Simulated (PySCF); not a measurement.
C₇H₈CuN, triplet, at the geometry of the source list (the multiplicity is a formal guess); MN15/STO-3G run with PySCF.

PySCF was given this input:
```python
from pyscf import gto, scf, dft

mol = gto.Mole()
mol.atom = '''
    Cu   -0.157000   -0.059400   -0.229700
    C    -2.087700   -0.647200   -0.994900
    C    -1.127100   -1.601800   -1.390600
    C    -0.173700   -0.950500   -2.200600
    C    -0.544900    0.406300   -2.306000
    C    -1.727800    0.593800   -1.561200
    H    -2.982700   -0.848100   -0.429000
    H    -1.161100   -2.657900   -1.178200
    H     0.648700   -1.422000   -2.713500
    H    -0.054800    1.149800   -2.913100
    H    -2.299800    1.505300   -1.501300
    C     2.203800    0.856200    3.288500
    N     1.445500    0.562900    2.160500
    C     0.811600    0.313300    1.216200
    H     2.130800    1.922600    3.509600
    H     3.247200    0.593900    3.105200
    H     1.829200    0.282900    4.138400
'''
mol.basis = 'sto-3g'
mol.charge = 0
mol.spin = 2
mol.verbose = 4
mol.build()

mf = dft.UKS(mol)
mf.xc = 'mn15'
mf.kernel()
mf.analyze()
```

Output, abridged:

```
PySCF version 2.14.0

[INPUT] verbose = 4
[INPUT] num. atoms = 17
[INPUT] num. electrons = 86
[INPUT] charge = 0
[INPUT] spin (= nelec alpha-beta = 2S) = 2
[INPUT] symmetry False subgroup None
[INPUT] Mole.unit = angstrom
[INPUT] Symbol           X                Y                Z      unit          X                Y                Z       unit  Magmom
[...]
nuclear repulsion = 649.310695229048
number of shells = 40
number of NR pGTOs = 198
number of NR cGTOs = 66
basis = sto-3g
ecp = {}

******** <class 'pyscf.dft.uks.UKS'> ********
method = UKS
initial guess = minao
damping factor = 0
level_shift factor = 0
DIIS = <class 'pyscf.scf.diis.CDIIS'>
diis_start_cycle = 1
diis_space = 8
diis_damp = 0
SCF conv_tol = 1e-09
SCF conv_tol_grad = None
SCF max_cycles = 50
direct_scf = True
direct_scf_tol = 1e-13
number electrons alpha = 44  beta = 42
XC library pyscf.dft.libxc version 7.1.2
    S. Lehtola, C. Steigemann, M. J. T. Oliveira, and M. A. L. Marques,  SoftwareX 7, 1–5 (2018)
XC functionals = mn15
    H. S. Yu, X. He, S. L. Li, and D. G. Truhlar,  Chem. Sci. 7, 5032–5051 (2016)
    H. S. Yu, X. He, S. L. Li, and D. G. Truhlar,  Chem. Sci. 7, 5032–5051 (2016)
radial grids:
    Treutler-Ahlrichs [JCP 102, 346 (1995); DOI:10.1063/1.469408] (M4) radial grids

becke partition: Becke, JCP 88, 2547 (1988); DOI:10.1063/1.454033
pruning grids: <function nwchem_prune>
grids dens level: 3
symmetrized grids: False
atomic radii adjust function: <function treutler_atomic_radii_adjust>
small_rho_cutoff = 0
Set gradient conv threshold to 3.16228e-05
tot grids = 211832
init E= -1939.77057240673

cycle= 1 E= -1915.21162060991  delta_E= 24.6  |g|= 4.33  |ddm|= 6.53

cycle= 2 E= -1926.44154126476  delta_E= -11.2  |g|= 2.46  |ddm|= 7.56

cycle= 3 E= -1879.2714773412  delta_E= 47.2  |g|= 4.68  |ddm|= 14.5

cycle= 4 E= -1937.07336639141  delta_E= -57.8  |g|= 1.51  |ddm|=   12

cycle= 5 E= -1916.83064565301  delta_E= 20.2  |g|= 4.67  |ddm|= 6.16

cycle= 6 E= -1917.44905778123  delta_E= -0.618  |g|= 4.84  |ddm|= 0.222

cycle= 7 E= -1917.13413048387  delta_E= 0.315  |g|= 4.74  |ddm|= 0.0927

cycle= 8 E= -1926.43990330219  delta_E= -9.31  |g|= 4.76  |ddm|= 2.99

cycle= 9 E= -1926.06425733693  delta_E= 0.376  |g|= 4.72  |ddm|= 0.157

cycle= 10 E= -1925.94307586008  delta_E= 0.121  |g|=  4.7  |ddm|= 0.0698
cycle= 11 E= -1931.31975941986  delta_E= -5.38  |g|= 2.79  |ddm|= 4.85

cycle= 12 E= -1938.25813815511  delta_E= -6.94  |g|= 1.97  |ddm|=  4.4

cycle= 13 E= -1939.32796581516  delta_E= -1.07  |g|= 0.855  |ddm|= 2.58
cycle= 14 E= -1939.86961912955  delta_E= -0.542  |g|= 0.275  |ddm|= 1.58
cycle= 15 E= -1939.8987618302  delta_E= -0.0291  |g|= 0.193  |ddm|= 0.571
cycle= 16 E= -1939.91912230335  delta_E= -0.0204  |g|= 0.0237  |ddm|= 0.227
cycle= 17 E= -1939.9198203323  delta_E= -0.000698  |g|= 0.0116  |ddm|= 0.0594
cycle= 18 E= -1939.92005543622  delta_E= -0.000235  |g|= 0.00752  |ddm|= 0.0411
cycle= 19 E= -1939.92021114453  delta_E= -0.000156  |g|= 0.00577  |ddm|= 0.0371
cycle= 20 E= -1939.92032458612  delta_E= -0.000113  |g|= 0.00306  |ddm|= 0.034
cycle= 21 E= -1939.92043429657  delta_E= -0.00011  |g|= 0.00261  |ddm|= 0.0467
cycle= 22 E= -1939.92051068384  delta_E= -7.64e-05  |g|= 0.002  |ddm|= 0.0445
cycle= 23 E= -1939.92055648608  delta_E= -4.58e-05  |g|= 0.00171  |ddm|= 0.03
cycle= 24 E= -1939.92057820343  delta_E= -2.17e-05  |g|= 0.00156  |ddm|= 0.0145
cycle= 25 E= -1939.92062492212  delta_E= -4.67e-05  |g|= 0.00155  |ddm|= 0.0321
cycle= 26 E= -1939.9206393105  delta_E= -1.44e-05  |g|= 0.00154  |ddm|= 0.0102
cycle= 27 E= -1939.92066265273  delta_E= -2.33e-05  |g|= 0.00154  |ddm|= 0.0163
cycle= 28 E= -1939.92066714429  delta_E= -4.49e-06  |g|= 0.00154  |ddm|= 0.00317
cycle= 29 E= -1939.92065530976  delta_E= 1.18e-05  |g|= 0.00154  |ddm|= 0.00858
cycle= 30 E= -1939.9206428792  delta_E= 1.24e-05  |g|= 0.00153  |ddm|= 0.00929
cycle= 31 E= -1939.92058911075  delta_E= 5.38e-05  |g|= 0.00151  |ddm|= 0.0412
cycle= 32 E= -1939.92044405647  delta_E= 0.000145  |g|= 0.00157  |ddm|= 0.125
cycle= 33 E= -1939.92050095925  delta_E= -5.69e-05  |g|= 0.00151  |ddm|= 0.0479
cycle= 34 E= -1939.92025750695  delta_E= 0.000243  |g|= 0.00207  |ddm|= 0.277
cycle= 35 E= -1939.92027445486  delta_E= -1.69e-05  |g|= 0.00102  |ddm|= 0.0193
cycle= 36 E= -1939.92024671443  delta_E= 2.77e-05  |g|= 0.000768  |ddm|= 0.0609
cycle= 37 E= -1939.92023202807  delta_E= 1.47e-05  |g|= 0.000591  |ddm|= 0.0481
cycle= 38 E= -1939.92022739452  delta_E= 4.63e-06  |g|= 0.000497  |ddm|= 0.0264
cycle= 39 E= -1939.92022519808  delta_E= 2.2e-06  |g|= 0.000442  |ddm|= 0.0163
cycle= 40 E= -1939.92022327349  delta_E= 1.92e-06  |g|= 0.00037  |ddm|= 0.0168
cycle= 41 E= -1939.92022401421  delta_E= -7.41e-07  |g|= 0.000324  |ddm|= 0.00565
cycle= 42 E= -1939.92022495355  delta_E= -9.39e-07  |g|= 0.000303  |ddm|= 0.00544
cycle= 43 E= -1939.92022697902  delta_E= -2.03e-06  |g|= 0.000284  |ddm|= 0.0139
cycle= 44 E= -1939.92022917245  delta_E= -2.19e-06  |g|= 0.000286  |ddm|= 0.00826
cycle= 45 E= -1939.9202315231  delta_E= -2.35e-06  |g|= 0.000238  |ddm|= 0.0102
cycle= 46 E= -1939.92023478096  delta_E= -3.26e-06  |g|= 0.00021  |ddm|= 0.015
cycle= 47 E= -1939.92023760873  delta_E= -2.83e-06  |g|= 0.000182  |ddm|= 0.014
cycle= 48 E= -1939.9202385105  delta_E= -9.02e-07  |g|= 0.000172  |ddm|= 0.00522
cycle= 49 E= -1939.92023953376  delta_E= -1.02e-06  |g|= 0.000157  |ddm|= 0.0061
cycle= 50 E= -1939.92024030144  delta_E= -7.68e-07  |g|= 0.000144  |ddm|= 0.0049
SCF not converged.
SCF energy = -1939.92024030144 after 50 cycles  <S^2> = 2.0564563  2S+1 = 3.0374043
**** SCF Summaries ****
Total Energy =                       -1939.920240301442391
Nuclear Repulsion Energy =             649.310695229048179
One-electron Energy =                -3979.505631164701754
Two-electron Energy =                 1390.274695634210957
Two-electron Coulomb Energy =         1501.067523822541034
DFT Exchange-Correlation Energy =     -110.792828188330120
**** MO energy ****
                             alpha | beta                alpha | beta
[...]
To work with the spin densities directly, `use mulliken_meta_spin()` only printing them here.

 ** Mulliken spin pop alpha/beta on meta-lowdin orthogonal AOs **
 ** Mulliken Spin Density (per AO)  **
spin_pop of  0 Cu 1s       -0.00000
spin_pop of  0 Cu 2s       -0.00000
spin_pop of  0 Cu 3s       -0.00004
spin_pop of  0 Cu 4s       -0.04238
spin_pop of  0 Cu 2px      -0.00000
spin_pop of  0 Cu 2py       0.00000
spin_pop of  0 Cu 2pz      -0.00000
spin_pop of  0 Cu 3px      -0.00002
spin_pop of  0 Cu 3py       0.00003
spin_pop of  0 Cu 3pz      -0.00002
spin_pop of  0 Cu 4px      -0.03260
spin_pop of  0 Cu 4py       0.23045
spin_pop of  0 Cu 4pz      -0.01601
spin_pop of  0 Cu 3dxy      0.70715
spin_pop of  0 Cu 3dyz      0.46165
spin_pop of  0 Cu 3dz^2     0.12746
spin_pop of  0 Cu 3dxz      0.05692
spin_pop of  0 Cu 3dx2-y2    0.14285
spin_pop of  1 C 1s       -0.00000
spin_pop of  1 C 2s       -0.00309
spin_pop of  1 C 2px      -0.01223
spin_pop of  1 C 2py      -0.00224
spin_pop of  1 C 2pz      -0.02425
spin_pop of  2 C 1s        0.00000
spin_pop of  2 C 2s        0.00159
spin_pop of  2 C 2px       0.01212
spin_pop of  2 C 2py       0.00241
spin_pop of  2 C 2pz       0.01547
spin_pop of  3 C 1s       -0.00000
spin_pop of  3 C 2s       -0.00099
spin_pop of  3 C 2px      -0.00143
spin_pop of  3 C 2py      -0.00044
spin_pop of  3 C 2pz      -0.00027
spin_pop of  4 C 1s        0.00000
spin_pop of  4 C 2s        0.00009
spin_pop of  4 C 2px       0.00172
spin_pop of  4 C 2py       0.00261
spin_pop of  4 C 2pz       0.01092
spin_pop of  5 C 1s        0.00000
spin_pop of  5 C 2s        0.00152
spin_pop of  5 C 2px       0.01225
spin_pop of  5 C 2py       0.00488
spin_pop of  5 C 2pz       0.01493
spin_pop of  6 H 1s        0.00175
spin_pop of  7 H 1s       -0.00265
spin_pop of  8 H 1s       -0.00003
spin_pop of  9 H 1s       -0.00097
spin_pop of  10 H 1s       -0.00249
spin_pop of  11 C 1s        0.00000
spin_pop of  11 C 2s       -0.00133
spin_pop of  11 C 2px      -0.00129
spin_pop of  11 C 2py      -0.00208
spin_pop of  11 C 2pz      -0.00217
spin_pop of  12 N 1s       -0.00000
spin_pop of  12 N 2s        0.00003
spin_pop of  12 N 2px      -0.02659
spin_pop of  12 N 2py       0.14653
spin_pop of  12 N 2pz      -0.01287
spin_pop of  13 C 1s       -0.00001
spin_pop of  13 C 2s       -0.00398
spin_pop of  13 C 2px       0.00095
spin_pop of  13 C 2py       0.22111
spin_pop of  13 C 2pz      -0.00112
spin_pop of  14 H 1s        0.01297
spin_pop of  15 H 1s        0.00036
spin_pop of  16 H 1s        0.00285
 ** Mulliken Spin Density (per atom)  **
spin density of  0 Cu =      1.63546
spin density of  1 C =     -0.04181
spin density of  2 C =      0.03159
spin density of  3 C =     -0.00312
spin density of  4 C =      0.01534
spin density of  5 C =      0.03357
spin density of  6 H =      0.00175
spin density of  7 H =     -0.00265
spin density of  8 H =     -0.00003
spin density of  9 H =     -0.00097
spin density of  10 H =     -0.00249
spin density of  11 C =     -0.00687
spin density of  12 N =      0.10711
spin density of  13 C =      0.21695
spin density of  14 H =      0.01297
spin density of  15 H =      0.00036
spin density of  16 H =      0.00285
 ** Mulliken pop alpha/beta on meta-lowdin orthogonal AOs **
 ** Mulliken pop       alpha | beta **
In total            44.00000 | 42.00000
 ** Mulliken atomic charges   ( Nelec_alpha | Nelec_beta ) **
charge of  0Cu =      0.97580  (    14.82983     13.19437 )
charge of  1C =     -0.18981  (     3.07400      3.11581 )
charge of  2C =     -0.16788  (     3.09973      3.06815 )
charge of  3C =     -0.17794  (     3.08741      3.09053 )
charge of  4C =     -0.17249  (     3.09391      3.07857 )
charge of  5C =     -0.16723  (     3.10040      3.06683 )
charge of  6H =      0.07086  (     0.46544      0.46369 )
charge of  7H =      0.06933  (     0.46401      0.46666 )
charge of  8H =      0.07120  (     0.46438      0.46441 )
charge of  9H =      0.07117  (     0.46393      0.46490 )
charge of  10H =      0.07001  (     0.46375      0.46624 )
charge of  11C =     -0.04509  (     3.01911      3.02598 )
charge of  12N =     -0.11189  (     3.60950      3.50239 )
charge of  13C =     -0.48384  (     3.35040      3.13344 )
charge of  14H =      0.05699  (     0.47799      0.46502 )
charge of  15H =      0.06636  (     0.46700      0.46664 )
charge of  16H =      0.06444  (     0.46921      0.46636 )
Dipole moment(X, Y, Z, Debye): -0.35794, -0.19791, -0.65226
```

Convergence was not reached.
